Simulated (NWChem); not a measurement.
System: GaH3SCl2; SMILES of its parts S.[Cl][GaH][Cl]

Output (shortened):

```
             Northwest Computational Chemistry Package (NWChem) 7.3.0
             --------------------------------------------------------

 C1  symmetry detected

                             Geometry "geometry" -> ""
                             -------------------------

 Output coordinates in angstroms (scale by  1.889725989 to convert to a.u.)

  No.       Tag          Charge          X              Y              Z
 ---- ---------------- ---------- -------------- -------------- --------------
    1 Ga                  31.0000    -0.32366498     0.00075351     0.61677257
    2 H                    1.0000    -0.27662450    -0.00007491     2.17694839
    3 Cl                  17.0000    -0.83898218    -1.82049572    -0.49339577
    4 Cl                  17.0000    -0.83130496     1.82432746    -0.49337389
    5 S                   16.0000     2.19002472    -0.00502956    -0.15405275
    6 H                    1.0000     1.82955832    -0.99058515    -1.02855838
    7 H                    1.0000     1.83516657     0.98263462    -1.02841144

 Effective nuclear repulsion energy (a.u.)     530.8102766368

                                 NWChem DFT Module
                                 -----------------

 Summary of "ao basis" -> "ao basis" (spherical)
 ------------------------------------------------------------------------------
       Tag                 Description            Shells   Functions and Types
 ---------------- ------------------------------  ------  ---------------------
 Ga                         def2-svp                12       32   5s4p3d
 H                          def2-svp                 3        5   2s1p
 Cl                         def2-svp                 8       18   4s3p1d
 S                          def2-svp                 8       18   4s3p1d

            General Information
            -------------------
          SCF calculation type: DFT
          Wavefunction type:  closed shell.
          No. of atoms     :     7
          No. of electrons :    84
           Alpha electrons :    42
            Beta electrons :    42
          Charge           :     0
          Spin multiplicity:     1
          Use of symmetry is: off; symmetry adaption is: off
          Maximum number of iterations: 150
          AO basis - number of functions:   101
                     number of shells:    45
          Convergence on energy requested:  1.00D-06
          Convergence on density requested:  1.00D-05
          Convergence on gradient requested:  5.00D-04

              XC Information
              --------------
                         MN15 Method XC Functional
                     Hartree-Fock (Exact) Exchange  0.440
                          MN15 Exchange Functional  1.000
                        MN15 Correlation Potential  1.000

             Grid Information
             ----------------
          Grid used for XC integration:  xcoarse
          Radial quadrature: Mura-Knowles
          Angular quadrature: Lebedev.
          Tag              B.-S. Rad. Rad. Pts. Rad. Cut. Ang. Pts.
          ---              ---------- --------- --------- ---------
          Ga                  1.30       75           8.0       194
          H                   0.35       21          10.0       194
          Cl                  1.00       42          10.0       194
          S                   1.00       42           9.0       194
          Grid pruning is: on
          Number of quadrature shells:   264
          Spatial weights used:  Erf1

      Superposition of Atomic Density Guess
      -------------------------------------

 Sum of atomic energies:       -3240.46805493

      Non-variational initial energy
      ------------------------------

 Total energy =   -3241.111268
 1-e energy   =   -5565.301041
 2-e energy   =    1793.379497
 HOMO         =      -0.334594
 LUMO         =       0.041601

     ---------------------------------------------
      Total Density - Mulliken Population Analysis
     ---------------------------------------------

    Atom       Charge   Shell Charges
 -----------   ------   -------------------------------------------------------
    1 Ga  31    30.03   2.00  2.00  2.00  0.89  0.13  6.00  5.98  0.57  0.36  8.10  1.83  0.17
    2 H    1     1.14   0.67  0.47  0.01
    3 Cl  17    17.56   2.00  1.99  1.23  0.72  5.94  2.20  3.46  0.01
    4 Cl  17    17.56   2.00  1.99  1.23  0.72  5.94  2.20  3.46  0.01
    5 S   16    16.14   2.00  1.99  1.19  0.63  5.94  1.72  2.65  0.03
    6 H    1     0.79   0.56  0.20  0.03
    7 H    1     0.79   0.56  0.20  0.03

   convergence    iter        energy       DeltaE   RMS-Dens  Diis-err
 ---------------- ----- ----------------- --------- --------- ---------
 d= 0,ls=0.0,diis     1  -3244.5046791688 -3.78D+03  1.15D-02  1.32D+00
 d= 0,ls=0.0,diis     2  -3244.5648251495 -6.01D-02  5.92D-03  1.98D-01
 d= 0,ls=0.0,diis     3  -3244.5849011250 -2.01D-02  2.32D-03  5.96D-02
 d= 0,ls=0.0,diis     4  -3244.5934042426 -8.50D-03  2.57D-04  3.69D-03
 d= 0,ls=0.0,diis     5  -3244.5936197108 -2.15D-04  5.82D-05  1.07D-04
  Resetting Diis
 d= 0,ls=0.0,diis     6  -3244.5936265080 -6.80D-06  1.95D-05  4.36D-06
 d= 0,ls=0.0,diis     7  -3244.5936271657 -6.58D-07  6.28D-06  1.29D-07

         Total DFT energy =    -3244.593627165716
      One electron energy =    -5564.984266312647
           Coulomb energy =     1947.847775529291
    Exchange-Corr. energy =     -158.267413019195
 Nuclear repulsion energy =      530.810276636835

 Numeric. integr. density =       84.000973497925

                       DFT Final Molecular Orbital Analysis
                       ------------------------------------

 Vector   40  Occ=2.000000D+00  E=-3.425985D-01
              MO Center= -2.7D-01,  2.8D-03, -3.5D-01, r^2= 5.3D+00
   Bfn.  Coefficient  Atom+Function         Bfn.  Coefficient  Atom+Function
  ----- ------------  ---------------      ----- ------------  ---------------
    48      0.346112  3 Cl px                66      0.347139  4 Cl px
    84      0.280722  5 S  px                45      0.271528  3 Cl px
    63      0.272342  4 Cl px                81      0.219285  5 S  px
    50      0.182538  3 Cl pz                68      0.182083  4 Cl pz
    42      0.155458  3 Cl px                60      0.155921  4 Cl px

 Vector   41  Occ=2.000000D+00  E=-3.357842D-01
              MO Center= -8.1D-01,  2.9D-03, -4.5D-01, r^2= 4.5D+00
   Bfn.  Coefficient  Atom+Function         Bfn.  Coefficient  Atom+Function
  ----- ------------  ---------------      ----- ------------  ---------------
    49      0.347828  3 Cl py                67      0.347370  4 Cl py
    46      0.271525  3 Cl py                64      0.271177  4 Cl py
    50     -0.256383  3 Cl pz                68      0.256804  4 Cl pz
    47     -0.200765  3 Cl pz                65      0.201092  4 Cl pz
    43      0.155303  3 Cl py                61      0.155103  4 Cl py

 Vector   42  Occ=2.000000D+00  E=-3.337078D-01
              MO Center= -2.9D-01, -4.8D-04,  9.2D-02, r^2= 5.3D+00
   Bfn.  Coefficient  Atom+Function         Bfn.  Coefficient  Atom+Function
  ----- ------------  ---------------      ----- ------------  ---------------
    50      0.333114  3 Cl pz                68      0.332724  4 Cl pz
    84     -0.261004  5 S  px                47      0.258752  3 Cl pz
    65      0.258443  4 Cl pz                33     -0.232303  2 H  s
    34     -0.219373  2 H  s                 81     -0.181641  5 S  px
    44      0.148019  3 Cl pz                62      0.147843  4 Cl pz

 Vector   43  Occ=0.000000D+00  E= 9.793222D-03
              MO Center=  1.8D+00, -2.4D-02, -3.8D-01, r^2= 3.4D+00
   Bfn.  Coefficient  Atom+Function         Bfn.  Coefficient  Atom+Function
  ----- ------------  ---------------      ----- ------------  ---------------
    85      0.858613  5 S  py                93      0.749606  6 H  s
    98     -0.719537  7 H  s                 16      0.370999  1 Ga py
    92      0.334723  6 H  s                 97     -0.323294  7 H  s
    82      0.278174  5 S  py                79      0.161867  5 S  py
    41      0.155245  3 Cl s                 59     -0.147420  4 Cl s

 Vector   44  Occ=0.000000D+00  E= 9.922583D-03
              MO Center=  4.9D-01,  2.0D-02,  2.7D-01, r^2= 4.3D+00
   Bfn.  Coefficient  Atom+Function         Bfn.  Coefficient  Atom+Function
  ----- ------------  ---------------      ----- ------------  ---------------
     4      0.793857  1 Ga s                 86     -0.487707  5 S  pz
    15      0.460016  1 Ga px                12      0.401925  1 Ga px
    98     -0.392237  7 H  s                 93     -0.330528  6 H  s
     3     -0.321952  1 Ga s                 77      0.251899  5 S  s
    84      0.234256  5 S  px                17     -0.212720  1 Ga pz

 Vector   45  Occ=0.000000D+00  E= 2.437315D-02
              MO Center= -8.5D-01,  1.6D-03,  6.0D-01, r^2= 4.0D+00
   Bfn.  Coefficient  Atom+Function         Bfn.  Coefficient  Atom+Function
  ----- ------------  ---------------      ----- ------------  ---------------
    15     -0.688943  1 Ga px                 4      0.649692  1 Ga s
    12     -0.309013  1 Ga px                77      0.302141  5 S  s
    34     -0.292922  2 H  s                 49     -0.282970  3 Cl py
    67      0.282494  4 Cl py                 3     -0.263832  1 Ga s
     5      0.200905  1 Ga s                 41     -0.184234  3 Cl s

     ---------------------------------------------
      Total Density - Mulliken Population Analysis
     ---------------------------------------------

    Atom       Charge   Shell Charges
 -----------   ------   -------------------------------------------------------
    1 Ga  31    30.57   2.00  2.00  1.98  0.98  0.09  6.00  5.96  0.91  0.48  8.05  1.82  0.30
    2 H    1     1.10   0.72  0.38  0.01
    3 Cl  17    17.28   2.00  1.97  1.22  0.74  5.93  2.23  3.18  0.01
    4 Cl  17    17.28   2.00  1.97  1.22  0.74  5.93  2.23  3.18  0.01
    5 S   16    16.01   2.00  1.97  1.24  0.59  5.93  1.91  2.32  0.05
    6 H    1     0.88   0.69  0.16  0.03
    7 H    1     0.88   0.69  0.16  0.03

     -------------------------------------------
      Total Density - Lowdin Population Analysis
     -------------------------------------------

    Atom       Charge   Shell Charges
 -----------   ------   -------------------------------------------------------
    1 Ga  31    31.23   2.00  2.00  1.92  0.70  0.34  5.99  5.82  1.06  0.83  7.79  2.03  0.74
    2 H    1     1.09   0.61  0.46  0.02
    3 Cl  17    17.03   2.00  1.95  1.01  0.80  5.83  2.32  3.12  0.01
    4 Cl  17    17.03   2.00  1.95  1.01  0.80  5.83  2.32  3.12  0.01
    5 S   16    15.67   2.00  1.94  0.95  0.64  5.81  1.93  2.34  0.06
    6 H    1     0.97   0.60  0.30  0.08
    7 H    1     0.97   0.60  0.30  0.08

     Multipole analysis of the density
     ---------------------------------

     L   x y z        total         alpha         beta         nuclear
     -   - - -        -----         -----         ----         -------
     0   0 0 0     -0.000000    -42.000000    -42.000000     84.000000

     1   1 0 0      1.387245      0.693622      0.693622     -0.000000
     1   0 1 0     -0.002701     -0.001351     -0.001351     -0.000000
     1   0 0 1     -0.075310     -0.037655     -0.037655     -0.000000

     2   2 0 0    -39.426290   -217.001604   -217.001604    394.576919
     2   1 1 0     -0.009759      0.011843      0.011843     -0.033444
     2   1 0 1     -3.043102      1.957083      1.957083     -6.957267
     2   0 2 0    -44.891190   -227.545447   -227.545447    410.199704
     2   0 1 1      0.007055     -0.002726     -0.002726      0.012507
     2   0 0 2    -41.089668    -69.296317    -69.296317     97.502967

            General Information
            -------------------
          SCF calculation type: DFT
          Wavefunction type:  closed shell.
          No. of atoms     :     7
          No. of electrons :    84
           Alpha electrons :    42
            Beta electrons :    42
          Charge           :     0
          Spin multiplicity:     1
          Use of symmetry is: off; symmetry adaption is: off
          Maximum number of iterations: 150
          AO basis - number of functions:   101
                     number of shells:    45
          Convergence on energy requested:  1.00D-06
          Convergence on density requested:  1.00D-05
          Convergence on gradient requested:  5.00D-04

              XC Information
              --------------
                         MN15 Method XC Functional
                     Hartree-Fock (Exact) Exchange  0.440
                          MN15 Exchange Functional  1.000
                        MN15 Correlation Potential  1.000

             Grid Information
             ----------------
          Grid used for XC integration:  xcoarse
          Radial quadrature: Mura-Knowles
          Angular quadrature: Lebedev.
          Tag              B.-S. Rad. Rad. Pts. Rad. Cut. Ang. Pts.
          ---              ---------- --------- --------- ---------
          Ga                  1.30       75           8.0       194
          H                   0.35       21          10.0       194
          Cl                  1.00       42          10.0       194
          S                   1.00       42           9.0       194
          Grid pruning is: on
          Number of quadrature shells:   264
          Spatial weights used:  Erf1

          Convergence Information
          -----------------------
          Convergence aids based upon iterative change in
          total energy or number of iterations.
          Levelshifting, if invoked, occurs when the
          HOMO/LUMO gap drops below (HL_TOL):  1.00D-02
          DIIS, if invoked, will attempt to extrapolate
          using up to (NFOCK): 10 stored Fock matrices.

                    Damping( 0%)  Levelshifting(0.5)       DIIS
                  --------------- ------------------- ---------------
          dE  on:    start            ASAP                start
          dE off:    2 iters        150 iters           150 iters

                            NWChem DFT Gradient Module
                            --------------------------

  charge          =   0.00
  wavefunction    = closed shell

                         DFT ENERGY GRADIENTS

    atom               coordinates                        gradient
                 x          y          z           x          y          z
   1 Ga     -0.611638   0.001424   1.165531    0.002299  -0.000028   0.004430
   2 H      -0.522745  -0.000142   4.113836    0.000204  -0.000019   0.003841
   3 Cl     -1.585446  -3.440238  -0.932383   -0.003321  -0.008119  -0.003957
   4 Cl     -1.570939   3.447479  -0.932341   -0.003297   0.008171  -0.003999
   5 S       4.138547  -0.009504  -0.291117    0.010746   0.000006   0.015311
   6 H       3.457364  -1.871934  -1.943693   -0.003353  -0.007438  -0.007848
   7 H       3.467962   1.856910  -1.943416   -0.003278   0.007428  -0.007779
```

Level: MN15/def2-SVP. All runs use the structure optimised with PBE-D3(BJ)/def2-SVP.

Task: Which NWChem input produces such a log?

Result: Several could match; the one computed here: the input that was run:
```
start job
memory heap 200 mb stack 900 mb global 1100 mb
geometry units angstroms noautoz
  Ga    -0.146581    -0.189880     0.642589
  H      0.102362    -0.308822     2.178897
  Cl     1.075534    -1.322336    -0.785330
  Cl    -2.146727     0.255300    -0.142762
  S      0.857717     2.140502    -0.045558
  H      1.443069     1.482730    -1.089931
  H     -0.300724     2.338112    -0.741886
end
basis spherical
  Ga library def2-svp
  H library def2-svp
  Cl library def2-svp
  S library def2-svp
end
dft
  xc mn15
  grid xcoarse
  iterations 150
  mulliken
end
task dft gradient
```
